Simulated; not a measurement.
Starting geometry of a relaxation: AlH4, start shape: tetrahedral.

```xyz
5

Al     0.0000     0.0000     0.0000
H      0.0000     0.0000     1.5556
H      1.4667     0.0000    -0.5185
H     -0.7333     1.2702    -0.5185
H     -0.7333    -1.2702    -0.5185
```
Charge 0, spin multiplicity 2.

**Question.** Where does a relaxation with Hartree-Fock/def2-TZVP, unrestricted take it?

**Answer.** After 18 energy evaluations the energy has fallen by 33.2 kcal/mol and it ends as separated AlH3 + H (closest contact Al1···H3 4.0 Å), SMILES [AlH3].[H]. Against the intended bonding: No longer counted as bonds: Al1–H3 (1.56 → 4.01 Å). The end point (C3v): shallow minimum of a very loose contact (lowest mode 20 cm⁻¹).

Final geometry:
```xyz
5

Al    -0.7564     0.0000     0.2674
H     -0.2310     0.0000     1.7552
H      3.0271     0.0000    -1.0702
H     -1.0198     1.3664    -0.4762
H     -1.0198    -1.3664    -0.4762
```

At the end point <S²> = 0.75. Which piece holds the spin is not read from the run. Distances between the pieces and their soft modes are only loosely converged. Bonds are judged by distance (1.2 times the sum of covalent radii, 1.32 for bridging hydrogen, 1.5 where pieces are held stiffly; atoms across a flat four-ring of two O, N, S or halogen bridges, and doubly bridged s-block atoms, are not joined).
